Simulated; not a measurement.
Results of a calculation; reference values are marked as such.
Pu III, 92 electrons, occupied as [Rn] 5f6.

Code: a radial shooting solver on a logarithmic mesh with Libxc functionals. Model: scalar-relativistic Kohn-Sham, r2SCAN, spin-polarised, spherical densities, finite nucleus; open shells are filled with parallel spins first (spin-orbit coupling, left out, can overturn this in heavy ions); meta-GGA in the generalised Kohn-Sham scheme; Fermi nuclear charge, rms radius 5.8948 fm.

Energy parts (eV):
total: -804156.54
kinetic: 953068.45
electron-nucleus: -2041307.32
Hartree: 297441.75
exchange-correlation: -13359.43

Orbitals (lengths in bohr, moments of r in powers of bohr; <r^-3> diverges for s and p1/2; r(max) is where P^2 peaks):
orbital	occ.	eigenvalue (eV)	<1/r>	r(max)	<r^-3>
1s up	1	-122322.9	127.4	0.007815	-
1s down	1	-122322.9	127.4	0.007815	-
2s up	1	-23107.94	30.08	0.04671	-
2s down	1	-23107.95	30.08	0.04671	-
2p up	3	-19063.33	24.83	0.04015	52100
2p down	3	-19063.34	24.83	0.04015	52100
3s up	1	-5898.820	11.08	0.1323	-
3s down	1	-5897.990	11.08	0.1323	-
3p up	3	-4777.936	9.606	0.1356	12770
3p down	3	-4777.070	9.607	0.1356	12770
3d up	5	-3832.188	8.880	0.1111	1387
3d down	5	-3831.536	8.881	0.1111	1387
4s up	1	-1538.730	4.836	0.2944	-
4s down	1	-1538.336	4.834	0.2945	-
4p up	3	-1171.530	4.240	0.3154	3397
4p down	3	-1171.275	4.238	0.3155	3394
4d up	5	-810.3670	3.827	0.3184	338.3
4d down	5	-810.0535	3.826	0.3184	338.0
4f up	7	-432.4192	3.482	0.2761	76.12
4f down	7	-431.7363	3.482	0.2762	76.09
5s up	1	-354.9457	2.180	0.6106	-
5s down	1	-352.5521	2.191	0.6090	-
5p up	3	-241.1700	1.878	0.6786	806.1
5p down	3	-237.7485	1.890	0.6762	818.7
5d up	5	-122.5301	1.565	0.7638	66.20
5d down	5	-118.1686	1.575	0.7606	67.44
5f up	6	-16.3040	0.9903	0.9909	6.682
5f down	0	-11.9179	0.9606	0.9906	6.370
6s up	1	-64.6909	0.9317	1.298	-
6s down	1	-60.7767	0.9129	1.306	-
6p up	3	-37.3274	0.7385	1.554	129.3
6p down	3	-34.5643	0.7175	1.574	119.2

The highest occupied level is 5f up at -16.304 eV. For comparison, the ionisation energy in NIST's Atomic Spectra Database is 21.1 eV (semi-empirical). In exact Kohn-Sham theory the highest level is minus the ionisation energy, but local and semilocal functionals leave it too shallow, through self-interaction and a potential that decays too fast; potentials with the right tail come closer. The spin density at the nucleus is -8.1 e/bohr^3 (1s 0.1, 2s -1.0, 3s -22.8, 4s 29.3, 5s -100.3, 6s 86.6). Summed over all electrons, <r^2> = 56.46 bohr^2, which gives a Langevin (diamagnetic) susceptibility term of -44.7 x 10^-6 cm^3/mol. The electron density at the nucleus is 8.022e+06 e/bohr^3 (large components only). The density falls to 0.001 e/bohr^3 at r = 3.70 bohr.

The calculation behind this took 0.33 s (wall time) on one thread (processor not recorded).
